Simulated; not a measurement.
Results of a calculation; reference values are marked as such.
Question: Coulomb parameter of the 3d shell of the iron ion Fe2+ in the model configuration [Ar] 3d4 4p2, as a second difference U = [E(n + 0.5) + E(n - 0.5) - 2 E(n)] / (0.5)^2 with all orbitals relaxed. "Bare": the charge of the atom changes with n. "Screened": the 4p shell takes up the change at fixed total charge, which measures U(3d,3d) + U(4p,4p) - 2 U(3d,4p). Code: a radial shooting solver on a logarithmic mesh with Libxc functionals. Model: scalar-relativistic Kohn-Sham, LDA (Slater exchange, Perdew-Wang correlation), spin-unpolarised, spherical densities, finite nucleus; Fermi nuclear charge, rms radius 3.7377 fm. Estimate both.

Answer: U(bare) = 18.423 eV, U(screened by 4p) = 6.321 eV, against the Slater integral F0(3d,3d) = 26.532 eV with frozen orbitals.

Run times: 5 timed runs behind this took 0.1 to 0.11 s of wall time each (median 0.1 s), on one thread (processor not recorded).
